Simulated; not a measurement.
## Relative stability

The two ends of one reaction step of CH₄Cl₂Ge, closed shell (PBE0-D4/def2-TZVP).

A:

```
8
angstrom
Ge 1.0458 -0.8776 0.1024
Cl -1.3235 -1.1828 1.7391
Cl -0.3507 -1.6479 -1.4954
H -1.6176 -1.5495 0.5314
C 0.6058 1.0406 -0.1650
H 1.1402 1.3659 -1.0656
H 0.9589 1.6392 0.6782
H -0.4590 1.2122 -0.3252
```

B:

```
8
angstrom
Ge 0.9532 -1.8637 0.4665
Cl -1.0082 -2.4328 1.2445
Cl 0.6587 -2.3054 -1.6535
H -0.8792 0.7709 0.5509
C -0.1191 1.3145 -0.0108
H 0.0281 0.8471 -0.9849
H 0.8200 1.3280 0.5447
H -0.4536 2.3414 -0.1575
```

Program: an electronic-structure code. Basis: def2-TZVPP. Cores are frozen in the correlated methods. Filled d shells of the heavier atoms are correlated. The def2 sets are not built for correlating such inner shells, so the correlated values are less sure here. B3LYP uses VWN-RPA correlation.

(1) Which structure is lower at CCSD(T), and by how much? (To be estimated.)

T1 diagnostic: at most 0.012.

Results:

(1) Computed: B, by 30.30 kcal/mol (electronic energy, against the other). By their contacts, A is a complex of CH₃ClGe ([CH3][Ge][Cl]) + HCl and B is a complex of GeCl₂ + CH₄.

All methods give the same order:

```tsv
method	E(B) − E(A) (kcal/mol)
SPW92	-26.63
PBE-D4	-31.04
BLYP-D4	-33.05
r2SCAN-D4	-31.95
B97M-V	-33.35
PBE0-D4	-30.90
B3LYP-D4	-32.91
r2SCAN0-D4	-31.66
BHLYP-D4	-33.06
CAM-B3LYP-D4	-32.01
wB97X-V	-31.12
wB97M-V	-30.98
B2PLYP	-32.95
PBE-QIDH	-30.61
RPA on PBE	-30.45
HF	-36.51
MP2	-30.18
CCSD	-30.63
CCSD(T)	-30.30
```

Labels in which every atom is bracketed show which atoms are joined, not bond orders.

For scale, one of the runs: CCSD(T)/def2-TZVPP, 219 basis functions, launched by `dft run in.yaml --threads 4 --pin off --events-out ev --progress --plain --max-ram 9574MiB`. The run took 100 s on 4 CPU threads of an Arm Neoverse V1 (shared host), with 3.1 GiB of host memory at its peak.
